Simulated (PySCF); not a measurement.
Isomers of C6H11N3.

All values: PBE0/pcSseg-1 (PySCF) at GFN2-xTB geometries, gas phase, one conformer each.

Problem. Rank by LUMO energy, lowest first.
A. `[CH3:1][CH2:2][c:3]1[n:4][n:5][c:6]([CH3:7])[n:8]1[CH3:9]` with C1–C2–C3–N4 -100°
B. `[CH3:1][c:2]1[n:3][nH:4][c:5]([CH:6]([CH3:7])[CH3:8])[n:9]1` with N4–C5–C6–C7 -69°
C. `[CH3:1][CH2:2][CH2:3][n:4]1[cH:5][c:6]([CH3:7])[n:8][n:9]1` with C1–C2–C3–N4 64°, C2–C3–N4–C5 -96°
D. `[CH3:1][c:2]1[cH:3][n:4]([CH:5]([CH3:6])[CH3:7])[n:8][n:9]1` with C3–N4–C5–C6 61°

Solution. C (0.10 eV), D (0.22 eV), B (0.42 eV), A (0.59 eV).

All values together:

```json
{"SMILES": "CC(C)c1cnn(C)n1", "μ (D)": "0.43", "HOMO (eV)": "-7.19", "LUMO (eV)": "0.15", "lowest IAO charge (e)": "-0.414 (C)", "highest IAO charge (e)": "+0.174 (H)", "lowest Hirshfeld charge (e)": "-0.142 (N)", "highest Hirshfeld charge (e)": "+0.094 (N)"}
{"SMILES": "CC[C@H](C)n1cnnc1", "μ (D)": "6.47", "HOMO (eV)": "-7.07", "LUMO (eV)": "0.45", "lowest IAO charge (e)": "-0.424 (C)", "highest IAO charge (e)": "+0.170 (H)", "lowest Hirshfeld charge (e)": "-0.169 (N)", "highest Hirshfeld charge (e)": "+0.068 (H)"}
{"SMILES": "CCn1nnc(C)c1C", "μ (D)": "4.93", "HOMO (eV)": "-6.77", "LUMO (eV)": "0.25", "lowest IAO charge (e)": "-0.437 (C)", "highest IAO charge (e)": "+0.170 (H)", "lowest Hirshfeld charge (e)": "-0.153 (N)", "highest Hirshfeld charge (e)": "+0.057 (H)"}
{"SMILES": "CC(C)c1cnnn1C", "μ (D)": "5.17", "HOMO (eV)": "-7.12", "LUMO (eV)": "0.26", "lowest IAO charge (e)": "-0.412 (C)", "highest IAO charge (e)": "+0.185 (H)", "lowest Hirshfeld charge (e)": "-0.152 (N)", "highest Hirshfeld charge (e)": "+0.064 (H)"}
{"SMILES": "CC(C)(C)n1cnnc1", "μ (D)": "6.70", "HOMO (eV)": "-7.02", "LUMO (eV)": "0.50", "lowest IAO charge (e)": "-0.424 (C)", "highest IAO charge (e)": "+0.170 (H)", "lowest Hirshfeld charge (e)": "-0.171 (N)", "highest Hirshfeld charge (e)": "+0.084 (C)"}
{"SMILES": "Cc1cn(C(C)C)nn1", "μ (D)": "4.61", "HOMO (eV)": "-7.07", "LUMO (eV)": "0.22", "lowest IAO charge (e)": "-0.435 (C)", "highest IAO charge (e)": "+0.168 (H)", "lowest Hirshfeld charge (e)": "-0.152 (N)", "highest Hirshfeld charge (e)": "+0.062 (H)"}
{"SMILES": "CCc1nnc(C)n1C", "μ (D)": "6.10", "HOMO (eV)": "-6.85", "LUMO (eV)": "0.59", "lowest IAO charge (e)": "-0.444 (C)", "highest IAO charge (e)": "+0.182 (H)", "lowest Hirshfeld charge (e)": "-0.178 (N)", "highest Hirshfeld charge (e)": "+0.083 (C)"}
{"SMILES": "CC[C@@H](C)n1ccnn1", "μ (D)": "4.77", "HOMO (eV)": "-7.49", "LUMO (eV)": "0.14", "lowest IAO charge (e)": "-0.424 (C)", "highest IAO charge (e)": "+0.171 (H)", "lowest Hirshfeld charge (e)": "-0.150 (N)", "highest Hirshfeld charge (e)": "+0.066 (H)"}
{"SMILES": "CC(C)Cn1nccn1", "μ (D)": "0.63", "HOMO (eV)": "-7.53", "LUMO (eV)": "0.03", "lowest IAO charge (e)": "-0.423 (C)", "highest IAO charge (e)": "+0.172 (H)", "lowest Hirshfeld charge (e)": "-0.133 (N)", "highest Hirshfeld charge (e)": "+0.104 (N)"}
{"SMILES": "CCCn1cc(C)nn1", "μ (D)": "4.46", "HOMO (eV)": "-7.07", "LUMO (eV)": "0.10", "lowest IAO charge (e)": "-0.435 (C)", "highest IAO charge (e)": "+0.168 (H)", "lowest Hirshfeld charge (e)": "-0.150 (N)", "highest Hirshfeld charge (e)": "+0.064 (H)"}
{"SMILES": "Cc1n[nH]c(C(C)C)n1", "μ (D)": "2.73", "HOMO (eV)": "-7.13", "LUMO (eV)": "0.42", "lowest IAO charge (e)": "-0.441 (C)", "highest IAO charge (e)": "+0.299 (H)", "lowest Hirshfeld charge (e)": "-0.220 (N)", "highest Hirshfeld charge (e)": "+0.156 (H)"}
{"SMILES": "CCCCn1ccnn1", "μ (D)": "4.57", "HOMO (eV)": "-7.52", "LUMO (eV)": "0.03", "lowest IAO charge (e)": "-0.416 (C)", "highest IAO charge (e)": "+0.173 (H)", "lowest Hirshfeld charge (e)": "-0.148 (N)", "highest Hirshfeld charge (e)": "+0.067 (H)"}
```

Conformers: `[CH3:1][CH:2]([CH3:3])[c:4]1[cH:5][n:6][n:7]([CH3:8])[n:9]1` with C1–C2–C4–C5 62°; `[CH3:1][CH2:2][C@H:3]([CH3:4])[n:5]1[cH:6][n:7][n:8][cH:9]1` with C1–C2–C3–C4 -176°, C2–C3–N5–C6 63°; `[CH3:1][CH2:2][n:3]1[n:4][n:5][c:6]([CH3:7])[c:8]1[CH3:9]` with C1–C2–N3–N4 -88°; `[CH3:1][CH:2]([CH3:3])[c:4]1[cH:5][n:6][n:7][n:8]1[CH3:9]` with C1–C2–C4–C5 -73°; `[CH3:1][c:2]1[cH:3][n:4]([CH:5]([CH3:6])[CH3:7])[n:8][n:9]1` with C3–N4–C5–C6 61°; `[CH3:1][CH2:2][c:3]1[n:4][n:5][c:6]([CH3:7])[n:8]1[CH3:9]` with C1–C2–C3–N4 -100°; `[CH3:1][CH2:2][C@@H:3]([CH3:4])[n:5]1[cH:6][cH:7][n:8][n:9]1` with C1–C2–C3–C4 176°, C2–C3–N5–C6 -63°; `[CH3:1][CH:2]([CH3:3])[CH2:4][n:5]1[n:6][cH:7][cH:8][n:9]1` with C1–C2–C4–N5 -69°, C2–C4–N5–N6 97°; `[CH3:1][CH2:2][CH2:3][n:4]1[cH:5][c:6]([CH3:7])[n:8][n:9]1` with C1–C2–C3–N4 64°, C2–C3–N4–C5 -96°; `[CH3:1][c:2]1[n:3][nH:4][c:5]([CH:6]([CH3:7])[CH3:8])[n:9]1` with N4–C5–C6–C7 -69°; `[CH3:1][CH2:2][CH2:3][CH2:4][n:5]1[cH:6][cH:7][n:8][n:9]1` with C1–C2–C3–C4 179°, C2–C3–C4–N5 -66°, C3–C4–N5–C6 -78°.

Time and hardware: 12 timed runs behind this (PBE0/pcSseg-1 NMR shielding; inputs of 20 atoms) needed 30 s to 1.7 min of wall time each (median 55 s), on one thread of various AMD EPYC, Arm Neoverse and Intel Xeon processors (where recorded). Some hosts were shared with other jobs.
